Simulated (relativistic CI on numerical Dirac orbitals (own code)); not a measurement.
Rg VII: computed level list

Calculated at this level of theory: Dirac-Coulomb-Breit CI, orbitals from a KLI potential per configuration, model QED, unscaled Slater integrals (own radial code, finite nucleus).

Configurations in the expansion (outside the closed core [Xe] 4f14 5d10 5f14): 6s²6p⁶6d⁵, 6s²6p⁶6d⁴7s, 6s²6p⁶6d⁴6f, 6s²6p⁶6d⁴7p, 6s²6p⁶6d³7s7p, 6s²6p⁵6d⁶, 6s²6p⁶6d⁴8s, 6s²6p⁶6d⁴8p, 6s²6p⁶6d⁴7f, 6s6p⁶6d⁶, 6s²6p⁶6d³7s², 6s²6p⁶6d²6f7s², 6s²6p⁶6d²7s²7p, 6s²6p⁶6d²7s²8s, 6s²6p⁶6d²7s²8p. Double excitations out of closed p, d and f shells are left out; levels of such configurations are missing from the list, as are those of other unlisted configurations, and high levels can miss mixing partners.

The lowest level is 6s²6p⁶6d⁵ ⁶S5/2, with 37 % of that term; Hund's rules for 6s²6p⁶6d⁵ give ⁶S with J = 5/2, in agreement.

```
No.  Configuration  Term     J  E (cm⁻¹)    %  Next component (%)  Lifetime (s)
  1      6s²6p⁶6d⁵    ⁶S   5/2       0.0   37               31 ⁴P              
  2      6s²6p⁶6d⁵    ⁶S   5/2   18561.8   32               26 ²F      4.51e-03
  3      6s²6p⁶6d⁵    ⁴D   3/2   30087.3   42               35 ⁴P      2.55e-03
  4      6s²6p⁶6d⁵    ⁴G   7/2   30583.2   40               21 ⁴D      7.10e-03
  5      6s²6p⁶6d⁵    ⁴P   1/2   33296.6   41               16 ⁴D      2.71e-01
  6      6s²6p⁶6d⁵    ⁴G  11/2   34043.5   49               34 ²H              
  7      6s²6p⁶6d⁵    ⁴D   5/2   35967.4   40               17 ⁴G      9.36e-03
  8      6s²6p⁶6d⁵    ⁴G   9/2   36607.1   49               19 ⁴F      2.41e-01
  9      6s²6p⁶6d⁵    ²F   7/2   43687.4   29               22 ²G      3.10e-02
 10      6s²6p⁶6d⁵    ²D   5/2   47114.2   35               20 ⁴G      1.53e-03
 11    6s²6p⁶6d⁴7s    ⁶D   1/2   49807.4   37     29 6s²6p⁶6d⁵ ⁴D      5.38e-03
 12      6s²6p⁶6d⁵    ²D   3/2   50350.1   53               20 ⁴D      9.19e-03
 13      6s²6p⁶6d⁵    ⁴D   7/2   53561.9   44               28 ⁴G      3.60e-03
 14      6s²6p⁶6d⁵    ⁴D   1/2   56594.7   44               25 ⁴P      3.23e-03
 15      6s²6p⁶6d⁵    ²I  11/2   56895.8   56               38 ⁴G      4.34e-03
 16      6s²6p⁶6d⁵    ⁴G   9/2   57067.3   42               39 ²G      5.06e-03
 17      6s²6p⁶6d⁵    ⁴P   3/2   57731.0   30               30 ⁴F      1.58e-03
 18      6s²6p⁶6d⁵    ²F   5/2   60664.3   43               17 ⁴G      2.65e-03
 19      6s²6p⁶6d⁵    ²I  13/2   63159.8  100                          1.93e-02
 20    6s²6p⁶6d⁴7s    ⁶D   3/2   64224.2   58     14 6s²6p⁶6d⁵ ⁴P      2.08e-03
 21      6s²6p⁶6d⁵    ²G   7/2   67296.5   44               38 ²F      7.33e-03
 22      6s²6p⁶6d⁵    ⁴F   5/2   68558.6   47   16 6s²6p⁶6d⁴7s ⁶D      2.45e-03
 23      6s²6p⁶6d⁵    ²H   9/2   69279.6   50               43 ⁴F      1.63e-03
 24    6s²6p⁶6d⁴7s    ⁶D   5/2   72554.4   57     15 6s²6p⁶6d⁵ ⁴F      2.38e-03
 25      6s²6p⁶6d⁵    ²S   1/2   73076.2   36               21 ⁴P      1.33e-03
 26      6s²6p⁶6d⁵    ²D   3/2   74315.7   76                9 ⁴F      4.38e-03
 27      6s²6p⁶6d⁵    ²G   7/2   74690.7   38               28 ²F      3.19e-03
 28    6s²6p⁶6d⁴7s    ⁶D   7/2   77783.5   56               17 ⁴F      2.96e-03
 29    6s²6p⁶6d⁴7s    ⁶D   9/2   79258.0   28               26 ⁴F      2.28e-03
 30      6s²6p⁶6d⁵    ⁴P   5/2   80801.8   31               23 ²F      7.70e-04
 31    6s²6p⁶6d⁴7s    ²P   1/2   85206.1   24               21 ⁶D      7.40e-04
 32      6s²6p⁶6d⁵    ²G   9/2   86191.5   46               18 ⁴F      3.08e-03
 33      6s²6p⁶6d⁵    ²D   3/2   88196.1   34   15 6s²6p⁶6d⁴7s ⁴D      1.13e-03
 34      6s²6p⁶6d⁵    ⁴F   7/2   88298.5   30               28 ²F      1.09e-03
 35    6s²6p⁶6d⁴7s    ⁴H   7/2   89989.9   43               16 ²G      2.32e-03
 36    6s²6p⁶6d⁴7s    ⁴F   3/2   92744.1   20     19 6s²6p⁶6d⁵ ²D      9.39e-04
 37      6s²6p⁶6d⁵    ²D   5/2   93086.3   37               16 ²F      1.30e-03
 38      6s²6p⁶6d⁵    ²H  11/2   93130.6   58               26 ²I      1.20e-03
 39    6s²6p⁶6d⁴7s    ⁴G   5/2   95183.7   30               19 ⁴F      1.33e-03
 40      6s²6p⁶6d⁵    ²G   9/2   96941.0   32   16 6s²6p⁶6d⁴7s ⁴H      1.44e-03
 41      6s²6p⁶6d⁵    ²G   9/2   99454.6   26   26 6s²6p⁶6d⁴7s ⁴H      1.82e-03
 42    6s²6p⁶6d⁴7s    ⁴P   1/2  101497.6   33               25 ⁴D      5.85e-04
 43      6s²6p⁶6d⁵    ²P   3/2  101570.0   57               12 ²D      1.80e-03
 44      6s²6p⁶6d⁵    ²D   5/2  102569.2   46               16 ²F      1.15e-03
 45      6s²6p⁶6d⁵    ²G   7/2  102936.0   35               18 ²F      1.36e-03
```

Energies count from the lowest computed level; lifetimes are radiative, by E1, M1, E2 decay to levels of this space only; some are left blank where a channel outside the calculation adds to the decay or the decay crosses a small, uncertain gap.

The mean weight of the leading LS term, summed over parents, in these 45 levels is 43 %, and that of the leading jj configuration (from the same eigenvectors) 65 %, so jj coupling describes them better and the LS labels are nominal.

At this charge configurations can still be misplaced by up to about 7 % of their energy. Terms inside the open d or f shell come out 10 to 20 % too wide with unscaled integrals. Levels and lines within the n = 5 or 6 shells can be off by up to 10 % or somewhat more, and those that change n by about 2 %, since core polarisation is missing.

LS names give the leading component of a level, which can be under half, so a name can repeat, a term be missing and a line seem to break the LS rules.

Timing: the run behind this needed 2.3 s of wall time on one thread of Arm Neoverse V2. The host was shared with other jobs.
